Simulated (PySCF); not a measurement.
Spinor energies of At (astatine, neutral)

Start: [Xe] 4f14 5d10 6s2 6p5; 6p1/2 filled at m_j = -1/2, +1/2; 6p3/2 filled at m_j = -1/2, +1/2, +3/2. Calculated with PySCF 2.14 in x2c-SVPall-2c: generalised Hartree-Fock with the X2C-1e Hamiltonian and a Gaussian nucleus; one run each with spin-orbit coupling (SO) switched off, then screened by Boettger's factors.

| spinor shell | electrons | ε, spin-free (eV) | ε, screened SO (eV) | weight of nominal j (screened SO) | rms radius, screened SO (bohr) |
| --- | --- | --- | --- | --- | --- |
| 1s1/2 | 2 | -96278.6 | -96229.5 | 1.000 | 0.0172 |
| 2s1/2 | 2 | -17616.7 | -17600.7 | 1.000 | 0.0695 |
| 2p1/2 | 2 | -15010.8 | -16902.1 | 1.000 | 0.0585 |
| 2p3/2 | 4 | -15010.8 | -14296.6 | 1.000 | 0.0672 |
| 3s1/2 | 2 | -4373.1 | -4367.3 | 1.000 | 0.177 |
| 3p1/2 | 2 | -3623.2 | -4051.8 | 1.000 | 0.169 |
| 3p3/2 | 4 | -3623.2 | -3456.7 | 1.000 | 0.186 |
| 3d3/2 | 4 | -2876.1 | -2947.4 | 1.000 | 0.163 |
| 3d5/2 | 6 | -2876.1 | -2823.3 | 1.000 | 0.167 |
| 4s1/2 | 2 | -1070.5 | -1068.2 | 1.000 | 0.386 |
| 4p1/2 | 2 | -820.90 | -928.53 | 1.000 | 0.388 |
| 4p3/2 | 4 | -820.90 | -778.08 | 1.000 | 0.423 |
| 4d3/2 | 4 | -535.33 | -550.82 | 1.000 | 0.432 |
| 4d5/2 | 6 | -535.33 | -522.64 | 1.000 | 0.438 |
| 4f5/2 | 6 | -222.00 | -224.31 | 1.000 | 0.452 |
| 4f7/2 | 8 | -222.00 | -217.87 | 1.000 | 0.455 |
| 5s1/2 | 2 | -211.94 | -211.09 | 1.000 | 0.844 |
| 5p1/2 | 2 | -137.43 | -158.95 | 1.000 | 0.895 |
| 5p3/2 | 4 | -137.43 | -128.42 | 1.000 | 0.981 |
| 5d3/2 | 4 | -49.102 | -50.973 | 0.999 | 1.19 |
| 5d5/2 | 6 | -49.102 | -46.833 | 1.000 | 1.21 |
| 6s1/2 | 2 | -25.166 | -24.945 | 1.000 | 2.15 |
| 6p1/2 | 2 | -9.995 | -12.334 | 0.986 | 2.56 |
| 6p3/2 | 3 | -9.995 | -8.913 | 0.991 | 2.83 |

```tsv
quantity	spin-free	screened SO
E (hartree)	-22848.06521	-22896.37903
M_J	3/2	3/2
⟨J²⟩	3.755	3.755
⟨L²⟩	2.004	2.264
⟨S²⟩	0.752	1.017
```

Each row is a mean over spinors that exchange with the open shell spreads, by up to 1.992 eV (6s1/2).

Breit and QED terms are absent; they matter most for the inner s and p1/2 levels.

Densities and radii are taken from the X2C orbitals without a picture-change correction, which distorts them close to the nucleus.

Without spin-orbit coupling the j labels of p, d and f shells carry no meaning; the spin-free column gives the mean over the occupied spinors of each nl shell.

Timing: two timed runs behind this needed 1.7 s of wall time each, on one thread of Intel Xeon 6975P-C. The hosts were shared with other jobs. Work shared with other runs, such as the integrals, isn't counted.
